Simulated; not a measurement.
All-electron atom: the thorium ion Th2+ in [Rn] 5f1 7s1 (not the ground configuration).

All-electron calculation, Dirac Kohn-Sham, BLYP, spin-unpolarised, spherical densities, point nucleus; open shells are shared between the two j in proportion to 2j + 1. Program: a radial shooting solver on a logarithmic mesh with Libxc functionals.

Energy parts (eV):
total: -722112.25
kinetic: 875973.52
electron-nucleus: -1854832.61
Hartree: 269281.36
exchange-correlation: -12534.52

Orbitals (lengths in bohr, moments of r in powers of bohr; r(max) is where P^2 peaks; r(90%) holds 90 % of the orbital's charge):
orbital      occ.  eigenvalue (eV)      <r^2>      <r>  r(90%)    r(max)
1s1/2           2        -109836.3  0.0002780  0.01408  0.0260  0.008434
2s1/2           2        -20352.32   0.004112  0.05841  0.0923   0.05015
2p1/2           2        -19607.47   0.002848  0.04745  0.0801   0.03601
2p3/2           4        -16171.66   0.004017  0.05741  0.0933   0.04469
3s1/2           2        -5106.351    0.02660   0.1520   0.224    0.1414
3p1/2           2        -4769.017    0.02396   0.1430   0.216    0.1311
3p3/2           4        -3982.051    0.03013   0.1610   0.241    0.1484
3d3/2           4        -3445.248    0.02267   0.1390   0.216    0.1144
3d5/2           6        -3283.851    0.02432   0.1443   0.223    0.1190
4s1/2           2        -1290.412     0.1242   0.3314   0.475    0.3153
4p1/2           2        -1139.698     0.1243   0.3303   0.479    0.3116
4p3/2           4        -936.8705     0.1525   0.3664   0.530    0.3455
4d3/2           4        -696.0437     0.1531   0.3643   0.540    0.3337
4d5/2           6        -658.5579     0.1622   0.3753   0.556    0.3436
4f5/2           6        -342.6165     0.1589   0.3677   0.572    0.2942
4f7/2           8        -333.0624     0.1636   0.3732   0.580    0.2985
5s1/2           2        -291.5431     0.5449   0.6981   0.987    0.6606
5p1/2           2        -234.2529     0.5972   0.7291    1.04    0.6819
5p3/2           4        -187.8128     0.7346   0.8089    1.15    0.7540
5d3/2           4        -104.3619     0.9560   0.9170    1.34    0.8226
5d5/2           6         -97.5774      1.017   0.9460    1.38    0.8469
6s1/2           2         -56.9827      2.677    1.549    2.20     1.421
6p1/2           2         -40.7287      3.373    1.734    2.49     1.558
6p3/2           4         -33.0891      4.293    1.956    2.81     1.748
5f5/2    0.428571         -15.0951      3.239    1.618    2.65     1.162
7s1/2           1         -15.0794      14.57    3.621    5.12     3.321
5f7/2    0.571429         -14.4857      3.429    1.663    2.73     1.186

The highest occupied level is 5f7/2 at -14.486 eV. Summed over all electrons, <r^2> = 67.78 bohr^2, which gives a Langevin (diamagnetic) susceptibility term of -53.7 x 10^-6 cm^3/mol. The density falls to 0.001 e/bohr^3 at r = 4.51 bohr.

Run time: the run behind this took 0.3 s (wall time) on one thread (processor not recorded).
